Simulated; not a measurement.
Species: Po III. Configuration: [Hg] 6p2 (the NIST ground configuration).

All-electron calculation, scalar-relativistic Kohn-Sham, PBE, spin-polarised, spherical densities, finite nucleus; open shells are filled with parallel spins first (spin-orbit coupling, left out, can overturn this in heavy ions); Fermi nuclear charge, rms radius 5.5628 fm. Program: a radial shooting solver on a logarithmic mesh with Libxc functionals.

Energy parts (eV):
| part | energy |
|---|---|
| total | -603671.25 |
| kinetic | 686636.38 |
| electron-nucleus | -1508823.53 |
| Hartree | 229460.11 |
| exchange-correlation | -10944.21 |

Orbitals (lengths in bohr, moments of r in powers of bohr; <r^-3> diverges for s and p1/2):
orbital  occ.  eigenvalue (eV)       <r^4>      <r^2>  <r^-3>
1s up       1        -93229.08   3.136e-07  0.0003356       -
1s down     1        -93229.04   3.136e-07  0.0003356       -
2s up       1        -16842.93  0.00004479   0.005075       -
2s down     1        -16842.91  0.00004479   0.005075       -
2p up       3        -14376.05  0.00003776   0.004359   32570
2p down     3        -14376.02  0.00003776   0.004359   32570
3s up       1        -4101.868    0.001599    0.03258       -
3s down     1        -4101.846    0.001599    0.03258       -
3p up       3        -3399.152    0.001805    0.03395    7625
3p down     3        -3399.126    0.001805    0.03395    7625
3d up       5        -2702.638    0.001386    0.02815   911.3
3d down     5        -2702.615    0.001386    0.02815   911.3
4s up       1        -968.0286     0.03433     0.1545       -
4s down     1        -967.9909     0.03433     0.1545       -
4p up       3        -737.7151     0.04632     0.1775    1901
4p down     3        -737.6747     0.04632     0.1775    1901
4d up       5        -477.3421     0.06127     0.1979   202.3
4d down     5        -477.2964     0.06125     0.1979   202.3
4f up       7        -191.5332     0.09142     0.2190   42.12
4f down     7        -191.4812     0.09137     0.2190   42.13
5s up       1        -190.0982      0.7680     0.7334       -
5s down     1        -189.9867      0.7672     0.7333       -
5p up       3        -124.5371       1.340     0.9545   374.8
5p down     3        -124.4217       1.331     0.9527   374.9
5d up       5         -51.5580       4.081      1.581   27.52
5d down     5         -51.2462       3.923      1.556   27.84
6s up       1         -34.5579       28.04      4.380       -
6s down     1         -33.1228       27.51      4.323       -
6p up       2         -21.8617       69.97      6.847   44.00
6p down     0         -20.2166       72.17      6.921   44.37

The highest occupied level is 6p up at -21.862 eV. The density falls to 0.001 e/bohr^3 at r = 4.01 bohr. Summed over all electrons, <r^2> = 52.27 bohr^2, which gives a Langevin (diamagnetic) susceptibility term of -41.4 x 10^-6 cm^3/mol. The electron density at the nucleus is 3.488e+06 e/bohr^3 (large components only). Spin moment in Bohr magnetons: 2. The spin density at the nucleus is -15.14 e/bohr^3 (1s -0.92, 2s 0.33, 3s 0.32, 4s 0.14, 5s 0.74, 6s -15.74).

The run behind this took 0.38 s (wall time) on one thread (processor not recorded).
